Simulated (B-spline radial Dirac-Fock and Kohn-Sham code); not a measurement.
**Core and valence levels of Ac⁷⁹⁺**

System: Ac⁷⁹⁺, [He] 2s2 2p6; nuclear rms radius 5.6697 fm (A = 227).

Level of theory: ΔSCF Dirac-Fock with Breit, self-energy and vacuum polarisation, finite nucleus, configuration average; a radial finite-basis atomic code. The model has no electron correlation. Energies are counted from the vacuum level.

All terms are in eV, carry their sign (relaxation lowers the binding energy) and add up to the binding energy; ⟨r⟩ is the mean radius of the orbital in the initial state.

```tsv
subshell	−ε (Koopmans)	relaxation	Breit	QED	binding energy	⟨r⟩ (bohr)
K (1s)	115574.4	-27.18	-406.54	-229.16	114911.5	0.014
L1 (2s)	27541.2	-3.07	-48.15	-38.77	27451.2	0.059
L2 (2p1/2)	26894.2	-5.24	-82.03	-3.31	26803.7	0.048
L3 (2p3/2)	23529.6	-3.13	-41.95	-5.68	23478.9	0.057
```

For the deepest level, K (1s), the Breit terms make up -0.354 % of the binding energy, QED -0.199 % and orbital relaxation -0.024 %.

Spin-orbit splittings: 2p 3324.8 eV.

Going to the tabulated ground configuration of the next ion removes an electron from L3 (2p3/2), computed at 23478.9 eV. NIST lists 23480 ± 140 eV as the ionisation energy of this species (theoretical), +1.14 eV from the computed value, within the stated uncertainty.
